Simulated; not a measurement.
Species: Lr. Configuration: [Rn] 5f14 7s2 7p1 (the NIST ground configuration). Method: scalar-relativistic Kohn-Sham, PBEsol, spin-polarised, spherical densities, finite nucleus; open shells are filled with parallel spins first (spin-orbit coupling, left out, can overturn this in heavy ions); Fermi nuclear charge, rms radius 5.95 fm (estimated from 0.836 A^(1/3) + 0.57 fm); hard spherical wall at 20 bohr; computed with a radial shooting solver on a logarithmic mesh with Libxc functionals.

Unscreened Slater integrals over Kohn-Sham orbitals (eV). They are taken over the spin-up orbitals. Empty in this configuration: 6d.

F0(7p,7p): 4.8312
F2(7p,7p): 2.6066
F0(7p,7s): 5.6265
G1(7p,7s): 2.8217
F0(7p,5f): 6.3087
F2(7p,5f): 0.71895
G2(7p,5f): 0.17039
G4(7p,5f): 0.14948
F0(7p,6p): 6.1850
F2(7p,6p): 1.1523
G0(7p,6p): 0.18357
G2(7p,6p): 0.24750
F0(7p,6d): 5.7514
F2(7p,6d): 2.2254
G1(7p,6d): 1.8563
G3(7p,6d): 1.2447
F0(7s,7s): 7.3119
F0(7s,5f): 9.3639
G3(7s,5f): 0.42350
F0(7s,6p): 9.0406
G1(7s,6p): 0.92941
F0(7s,6d): 7.7611
G2(7s,6d): 3.3015
F0(5f,5f): 25.098
F2(5f,5f): 12.403
F4(5f,5f): 8.1014
F6(5f,5f): 5.9530
F0(5f,6p): 18.821
F2(5f,6p): 7.9114
G2(5f,6p): 4.8217
G4(5f,6p): 3.5913
F0(5f,6d): 11.273
F2(5f,6d): 2.8641
F4(5f,6d): 1.3803
G1(5f,6d): 1.3608
G3(5f,6d): 1.0254
G5(5f,6d): 0.77287
F0(6p,6p): 16.321
F2(6p,6p): 8.8934
F0(6p,6d): 10.735
F2(6p,6d): 4.4427
G1(6p,6d): 4.5342
G3(6p,6d): 2.7953
F0(6d,6d): 8.5373
F2(6d,6d): 4.2117
F4(6d,6d): 2.6993

Derived for the open shells (J is the average intra-shell exchange parameter used in DFT+U). 7p: J = F2/5 = 0.5213 eV.

Cost: the calculation behind this took 0.35 s on one thread (processor not recorded).
